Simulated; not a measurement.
Saddle point of CH6AlClO, closed shell (CH₅AlO ([CH3][AlH][OH]) + HCl → CH₄AlClO ([CH3][Al]([OH])[Cl]) + H₂; bonds formed: Al1–Cl6, H2–H5; bonds broken: Al1–H2, H5–Cl6), PBE0-D4/def2-TZVP structure:

```
10
angstrom
Al -0.2309 0.2295 0.3383
H 0.8322 0.8034 1.4589
C 0.2279 0.2722 -1.5406
O -1.8453 0.1190 0.8429
H 1.1900 -0.5440 1.6333
Cl 1.0140 -1.8611 1.2886
H 1.2959 0.1052 -1.6997
H -0.0286 1.2389 -1.9844
H -0.3225 -0.4961 -2.0901
H -2.1328 0.1332 1.7530
```

Energies are electronic, without zero-point energy. Barriers and step energies count from the start structure reached by relaxing down the imaginary mode; all methods use the PBE0-D4 structures, on which another method's saddle can fall below an end. Computed with an electronic-structure code (basis: def2-TZVPP, with def2-QZVPP for the basis limit); correlated methods freeze the cores. B3LYP uses VWN-RPA correlation. Extrapolation: Hartree–Fock as exp(−7.88 √X), correlation as X^−2.97.

| method | barrier (kJ/mol) | step energy (kJ/mol) |
| --- | --- | --- |
| SPW92 | -15.2 | -128.7 |
| PBE-D4 | ? | -136.1 |
| BLYP-D4 | 5.0 | -138.6 |
| r2SCAN-D4 | 0.2 | -145.3 |
| B97M-V | 12.3 | -131.0 |
| PBE0-D4 | 4.8 | -138.1 |
| B3LYP-D4 | ? | -139.8 |
| r2SCAN0-D4 | 6.6 | -145.1 |
| BHLYP-D4 | 19.9 | -141.8 |
| CAM-B3LYP-D4 | 14.6 | -137.4 |
| wB97X-V | 17.1 | -138.0 |
| wB97M-V | 16.4 | -138.9 |
| B2PLYP | 14.3 | -141.4 |
| PBE-QIDH | 12.3 | -141.8 |
| RPA on PBE | ? | -128.8 |
| HF | 42.1 | -142.4 |
| MP2 | 15.8 | -145.2 |
| CCSD | 23.6 | -136.6 |
| CCSD(T) | 19.2 | -137.2 |

**Question.** Fill in the withheld barriers. (An estimate is asked for; the value comes from the calculation.)

**Answer.** By the calculation: PBE-D4 -3.0; RPA on PBE 22.9; B3LYP-D4 10.4 kJ/mol. Each is the energy of the saddle less that of the start structure, by the same method.

For comparison, the barrier by CCSD(T) at an estimated basis limit (MP2 extrapolated from triple and quadruple zeta, plus CCSD(T) − MP2 in triple zeta) is 17.6 kJ/mol.

T1 diagnostic: at most 0.011.

Labels in which every atom is bracketed show which atoms are joined, not bond orders.

For scale, one of the runs: CCSD(T)/def2-TZVPP, 230 basis functions, launched by `dft run in.yaml --threads 4 --pin off --events-out ev --progress --plain --max-ram 9574MiB`. Time: 97 s of wall clock on 4 CPU threads of an Intel Xeon; the host was shared. Peak host memory: 3.8 GiB.
